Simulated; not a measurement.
Species: hydrogen fluoride with 1 H2O, sum formula H₃OF, net charge 0, singlet state. 
Structure (B3LYP-D3(BJ)/def2-TZVP minimum search):
```
O
H 1 0.9637
H 1 0.9637 2 106.39
H 1 1.6905 2 113.90 3 -126.31
F 4 0.9446 3 154.89 1 171.74
```
Charge 0, spin multiplicity 1.

Quantity: vertical ionisation energy (to the doublet state of charge +1; each state is the SCF solution reached for its spin), in eV. Valence correlation only, unless marked. UHF or UKS for open shells. Spin-orbit coupling is left out. No relativistic terms. CBS marks a two-point X^-3 extrapolation of the correlation energy; Hartree-Fock from the larger set. The bracket is a focal-point correction in the basis named.

```csv
level,program,vertical ionisation energy (eV)
HF/aug-cc-pVDZ,unnamed code,12.29
HF/def2-SVPD,unnamed code,12.40
SVWN5/def2-TZVPD,unnamed code,12.97
PBE/def2-TZVPD,unnamed code,12.69
PBE0/def2-TZVPD,unnamed code,13.22
BHLYP/def2-TZVPD,unnamed code,13.54
CAM-B3LYP/def2-TZVPD,unnamed code,13.56
```

**Question.** Predict the RI-MP2/CBS(aug-cc-pVTZ,aug-cc-pVQZ)+[CCSD(T)-MP2]/aug-cc-pVTZ result.

**Answer.** 13.94 eV, so CAM-B3LYP/def2-TZVPD differs from it by -0.38 eV.
